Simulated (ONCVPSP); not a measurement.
## Building the ONCV potential for xenon (PBE, scalar-relativistic).

xenon (Xe), optimised norm-conserving Vanderbilt (ONCV), made with ONCVPSP 4.0.1 (PBE, scalar-relativistic). Core [Ar] 3d10 4s2, reference 4p6 4d10 5s2 5p4 (charge +2). Waves: 5s: rc 1.55 bohr, ncon 4, nbas 8, qcut 5.4 1/bohr, 1 projector; 4p+5p: rc 1.15 bohr, ncon 4, nbas 8, qcut 12.1 1/bohr, 2 projectors; 4d: rc 1.45 bohr, ncon 4, nbas 8, qcut 10.6 1/bohr, 2 projectors, debl 0.3 Ha; f scattering state at 0.21 Ha: rc 1.25 bohr, ncon 3, nbas 6, qcut 10.1 1/bohr, 2 projectors, debl 1.6 Ha. Local part: polynomial inside 0.90 bohr (lpopt 5, dvloc0 3 Ha). Core correction: Teter function fitted to the true core (icmod 2), fcfact 0.55.

Task: Does the generator finish with these settings?

Result: No. ONCVPSP 4.0.1 stopped with "ERROR pspot: first pseudo wave function has node, program will stop": the optimised pseudo-wave of the first projector has a node, so the radial equation cannot be inverted for a potential. It happened in the s channel.

The ONCVPSP run behind this lasted 0.22 s of wall time on one thread (processor not recorded).
